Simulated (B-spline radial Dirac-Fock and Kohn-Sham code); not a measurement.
These are calculated numbers from a radial B-spline solver; the model is Dirac-Fock (average of configuration) total-energy differences with a finite nucleus, the Breit interaction including its frequency dependence, and self-energy and vacuum-polarisation corrections. The model has no electron correlation.

Question: An atom or ion in its tabulated ground configuration has these computed binding energies (the last is its least bound level). Which is it?

```
level  binding energy (eV)
   M2               3718.7
   M3               3230.5
   N1               1056.7
   N5                573.0
   N7                292.9
   O2                254.2
 O4,5                159.5
```

Answer: Pb⁹⁺: Z = 82 with 73 electrons, [Xe] 4f14 5d5.

Question: An atom or ion in its tabulated ground configuration has these computed binding energies (the last is its least bound level). Which is it?

```
level  binding energy (eV)
   L2              15460.8
   M1               4461.8
   M3               3710.2
   M5               3140.6
   N4               1107.5
   N5               1084.5
 N6,7                819.6
```

Answer: Tl²⁵⁺: Z = 81 with 56 electrons, [Kr] 4d10 4f10.

Question: An atom or ion in its tabulated ground configuration has these computed binding energies (the last is its least bound level). Which is it?

```tsv
level	binding energy (eV)
1s	164546.1
2s	40653.7
2p	35240.6
```

Answer: Lr⁹⁴⁺: Z = 103 with 9 electrons, [He] 2s2 2p5. The hydrogen-like estimate √(E/Ry) = 110.0 for the K level lies 7.0 above Z (screening lowers it, relativity raises it); the outermost level, at 35240.6 eV, fixes the charge.

Question: Identify the element and charge state from the binding energies below (tabulated ground configuration; the least bound level is included).

| level | binding energy (eV) |
| --- | --- |
| 2s | 22474.8 |
| 2p1/2 | 21731.9 |
| 2p3/2 | 18680.1 |
| 3p3/2 | 6835.0 |
| 3d3/2 | 6334.6 |
| 4s | 3821.5 |
| 4p | 3523.0 |

Answer: Ra⁵⁶⁺: Z = 88 with 32 electrons, [Ar] 3d10 4s2 4p2.
